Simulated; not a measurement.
Basis sets compared for trans-[Ni(NH3)2(en)2]2+ (C4H22N6Ni²⁺). The state is a triplet with charge 2. Geometry PBE-D4/def2-SVP. The program on 2 threads of AMD EPYC 7R13 on a shared host and a share (18 GiB) of an NVIDIA H100 80GB HBM3; times are rough, and most runs start from earlier orbitals.

```
atom   x (Å)   y (Å)   z (Å)
  C1  -1.496  -0.133  -2.561
  C2  -0.067   0.208  -2.959
  C3   1.040   0.671   2.697
  C4   0.516  -0.752   2.827
  N5   1.386  -1.637  -0.421
  N6  -1.380   1.644   0.414
  N7  -1.491  -0.884  -1.278
  N8   0.600   0.935  -1.846
  N9   1.467   0.912   1.293
 N10  -0.576  -0.966   1.841
Ni11   0.001   0.000   0.001
 H12   2.366  -1.343  -0.563
 H13   1.170  -2.178  -1.274
 H14   1.447  -2.356   0.318
 H15  -0.987   2.408   0.987
 H16  -2.238   1.372   0.920
 H17  -1.737   2.124  -0.428
 H18  -1.284  -1.876  -1.473
 H19  -2.446  -0.904  -0.890
 H20  -1.999  -0.691  -3.378
 H21  -2.085   0.798  -2.417
 H22   0.506  -0.722  -3.160
 H23  -0.060   0.786  -3.907
 H24   0.318   1.927  -1.878
 H25   1.617   0.962  -2.016
 H26   2.401   0.496   1.157
 H27   1.622   1.921   1.148
 H28   1.859   0.849   3.426
 H29   0.237   1.396   2.947
 H30   1.329  -1.476   2.612
 H31   0.191  -0.949   3.870
 H32  -1.447  -0.565   2.222
 H33  -0.781  -1.974   1.768
```

Single mean-field runs in def2-TZVP are fitted with def2-universal-jkfit. Another isomer (triplet) lies 0.04 eV lower at PBE0-D4/def2-TZVP; other spin states weren't run for this one.

```tsv
level	functions	energy (Eh)	HOMO (eV)	LUMO (eV)	wall time
PBE-D4/def2-SVP	281	-2000.7209	-11.79	-9.76	3.1 s
PBE0-D4/def2-SVP	281	-2000.7962	-14.13	-7.59	3.9 s
```

Task: Estimate the rows for PBE-D4/def2-TZVP (with forces), PBE0-D4/def2-TZVP.

Result: 
| level | functions | energy (Eh) | HOMO (eV) | LUMO (eV) | wall time |
| --- | --- | --- | --- | --- | --- |
| PBE-D4/def2-TZVP (with forces) | 487 | -2001.4787 | -12.01 | -10.12 | 4 s |
| PBE0-D4/def2-TZVP | 487 | -2001.5339 | -14.23 | -7.91 | 3.7 s |
